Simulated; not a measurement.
**Nudged elastic band run: CH₃FSSn**

input.yaml

```yaml
crystal:
  periodic: [false, false, false]
  atoms:
    - { symbol: C, position_ang: [-0.822109, -0.0566, 0.398711] }
    - { symbol: S, position_ang: [-0.212752, -1.294052, -0.815265] }
    - { symbol: Sn, position_ang: [2.03313, -0.428004, -1.37835] }
    - { symbol: F, position_ang: [1.920105, 1.162006, -0.171317] }
    - { symbol: H, position_ang: [-0.057439, 0.727058, 0.567195] }
    - { symbol: H, position_ang: [-1.750971, 0.398325, 0.004024] }
    - { symbol: H, position_ang: [-1.048764, -0.576733, 1.349302] }
basis:
  gaussian: { orbitals: def2-SVP }
hamiltonian:
  xc: pbe
neb:
  order_check: false
  images: 7
  f_tol: 0.5
  max_iterations: 50
  final_atoms:
    - { symbol: C, position_ang: [-1.09322366, -0.09031164, 0.51668529] }
    - { symbol: S, position_ang: [0.09947447, -0.84471491, -0.66373105] }
    - { symbol: Sn, position_ang: [1.94415748, 0.78716287, -0.449011] }
    - { symbol: F, position_ang: [3.16857487, -0.09291062, -1.73424569] }
    - { symbol: H, position_ang: [-0.70846475, 0.83955492, 0.98671705] }
    - { symbol: H, position_ang: [-2.03007141, 0.15232281, -0.02084392] }
    - { symbol: H, position_ang: [-1.319247, -0.81910344, 1.31872931] }
  initial_path:
    images:
      - { positions_ang: [[-0.822109, -0.0566, 0.398711], [-0.212752, -1.294052, -0.815265], [2.03313, -0.428004, -1.37835], [1.920105, 1.162006, -0.171317], [-0.057439, 0.727058, 0.567195], [-1.750971, 0.398325, 0.004024], [-1.048764, -0.576733, 1.349302]] }
      - { positions_ang: [[-0.86714253, -0.08737162, 0.43408383], [-0.07825177, -1.26288919, -0.6282771], [1.87064419, -0.14944238, -1.33129852], [2.28307521, 0.97541813, -0.44233161], [-0.21250188, 0.70829558, 0.7171892], [-1.71393224, 0.3755885, -0.08277667], [-1.22069098, -0.62759903, 1.28771088]] }
      - { positions_ang: [[-0.91217607, -0.11814324, 0.46945666], [0.05624846, -1.23172637, -0.44128921], [1.70815839, 0.12911925, -1.28424704], [2.64604543, 0.78883026, -0.71334623], [-0.36756476, 0.68953316, 0.86718341], [-1.67689348, 0.352852, -0.16957734], [-1.39261796, -0.67846506, 1.22611975]] }
      - { positions_ang: [[-0.9572096, -0.14891485, 0.50482948], [0.19074869, -1.20056356, -0.25430131], [1.54567258, 0.40768087, -1.23719556], [3.00901564, 0.60224239, -0.98436084], [-0.52262765, 0.67077074, 1.01717761], [-1.63985472, 0.3301155, -0.25637801], [-1.56454494, -0.72933109, 1.16452863]] }
      - { positions_ang: [[-1.00224314, -0.17968647, 0.54020231], [0.32524891, -1.16940075, -0.06731341], [1.38318678, 0.68624249, -1.19014408], [3.37198585, 0.41565452, -1.25537546], [-0.67769053, 0.65200832, 1.16717182], [-1.60281595, 0.307379, -0.34317868], [-1.73647192, -0.78019712, 1.1029375]] }
      - { positions_ang: [[-1.02498827, -0.15734276, 0.53432306], [0.2688053, -1.08822929, -0.21641782], [1.52342945, 0.71147259, -1.00486081], [3.32113311, 0.28851323, -1.37509301], [-0.68538408, 0.69889497, 1.12205813], [-1.70962982, 0.26861495, -0.26259499], [-1.63216569, -0.7899237, 1.15688545]] }
      - { positions_ang: [[-1.0477334, -0.13499906, 0.5284438], [0.21236169, -1.00705783, -0.36552223], [1.66367213, 0.73670268, -0.81957754], [3.27028036, 0.16137195, -1.49481057], [-0.69307764, 0.74578162, 1.07694444], [-1.81644368, 0.22985091, -0.1820113], [-1.52785946, -0.79965028, 1.21083341]] }
      - { positions_ang: [[-1.07047853, -0.11265535, 0.52256454], [0.15591808, -0.92588637, -0.51462664], [1.8039148, 0.76193278, -0.63429427], [3.21942762, 0.03423066, -1.61452813], [-0.7007712, 0.79266827, 1.03183074], [-1.92325755, 0.19108686, -0.10142761], [-1.42355323, -0.80937686, 1.26478136]] }
      - { positions_ang: [[-1.09322366, -0.09031164, 0.51668529], [0.09947447, -0.84471491, -0.66373105], [1.94415748, 0.78716287, -0.449011], [3.16857487, -0.09291062, -1.73424569], [-0.70846475, 0.83955492, 0.98671705], [-2.03007141, 0.15232281, -0.02084392], [-1.319247, -0.81910344, 1.31872931]] }
```

Command:

```bash
$ dft run input.yaml --threads 1 --pin off --max-ram 2048MiB --backend cpu --events-out ev --progress --plain --runs-dir out
```

Output, in part (warnings, iteration lines, the closing report on the highest movable image, with atoms numbered from 0):

```
NEB end point (image 0): max|allowed force component| = 9.453e-3 eV/Å (the criterion of neb.relax_end_points is 1.000e-1)
NEB end point (image 8): max|allowed force component| = 2.355e-3 eV/Å (the criterion of neb.relax_end_points is 1.000e-1)
NEB iter   1: max|band force component| = 7.757e1 eV/Å  barrier→ = 21.9937 eV  barrier← = 21.8414 eV  Δτ_max = 0.2000 Å  (248 SCF iters)
NEB iter   2: max|band force component| = 4.308e1 eV/Å  barrier→ = 11.5525 eV  barrier← = 11.4003 eV  Δτ_max = 0.2000 Å  (239 SCF iters)
NEB iter   3: max|band force component| = 1.877e1 eV/Å  barrier→ = 4.9374 eV  barrier← = 4.7851 eV  Δτ_max = 0.1969 Å  (232 SCF iters)
NEB iter   4: max|band force component| = 9.705e0 eV/Å  barrier→ = 1.9970 eV  barrier← = 1.8447 eV  Δτ_max = 0.1958 Å  (235 SCF iters)
NEB iter   5: max|band force component| = 4.059e0 eV/Å  barrier→ = 0.8103 eV  barrier← = 0.6581 eV  Δτ_max = 0.2000 Å  (227 SCF iters)
NEB iter   6: max|band force component| = 1.640e0 eV/Å  barrier→ = 0.5338 eV  barrier← = 0.3815 eV  Δτ_max = 0.1972 Å  (225 SCF iters)
NEB iter   7: max|band force component| = 1.036e0 eV/Å  barrier→ = 0.5541 eV  barrier← = 0.4018 eV  Δτ_max = 0.1967 Å  (214 SCF iters)
NEB iter   8: max|band force component| = 1.921e0 eV/Å  barrier→ = 0.5016 eV  barrier← = 0.3493 eV  Δτ_max = 0.1011 Å  (238 SCF iters)
NEB iter   9: max|band force component| = 3.590e-1 eV/Å  barrier→ = 0.5045 eV  barrier← = 0.3522 eV  CI = image 3  Δτ_max = 0.0000 Å  (405 SCF iters)
Total energy: -20455.98489579 eV, -751.7435793556 hartree
Atom 0 at    -0.911915    -0.101871     0.524362 Å, force     0.129408    -0.045405    -0.043135 eV/Å
Atom 1 at     0.150417    -1.353552    -0.343567 Å, force    -0.156352     0.113066    -0.002052 eV/Å
Atom 2 at     1.479275     0.156571    -1.847463 Å, force     0.047397    -0.125533     0.041607 eV/Å
Atom 3 at     2.792009     0.841890    -0.522431 Å, force    -0.064539     0.093585     0.021166 eV/Å
Atom 4 at    -0.320332     0.608673     1.137502 Å, force     0.007940    -0.050927    -0.049971 eV/Å
Atom 5 at    -1.548212     0.451528    -0.194315 Å, force    -0.004332     0.030290     0.052649 eV/Å
Atom 6 at    -1.580041    -0.671239     1.200212 Å, force     0.040477    -0.015075    -0.020264 eV/Å
Dipole moment:    -0.318055     0.217015    -0.389028 e Å
```

The run converged. The threshold of 0.5 eV/Å is loose, so the images may lie well off the minimum-energy path. The order of the stationary point at the top wasn't checked.

Final band (atoms are numbered from 1 in the order of the input):

```tsv
image	path coordinate (Å)	energy (eV)	dihedral C1–S2–Sn3–F4 (°)
0	0.00	0.00	0
1	0.64	0.05	11
2	1.30	0.28	42
3	1.95	0.50	78
4	2.60	0.48	111
5	3.27	0.31	141
6	3.93	0.20	168
7	4.60	0.17	180
8	5.27	0.15	180
```

Run time: 3.2 min on 1 thread of Intel(R) Xeon(R) Platinum 8259CL CPU @ 2.50GHz (Skylake/Cascade Lake), on a shared host, peak memory 0.15 GiB.
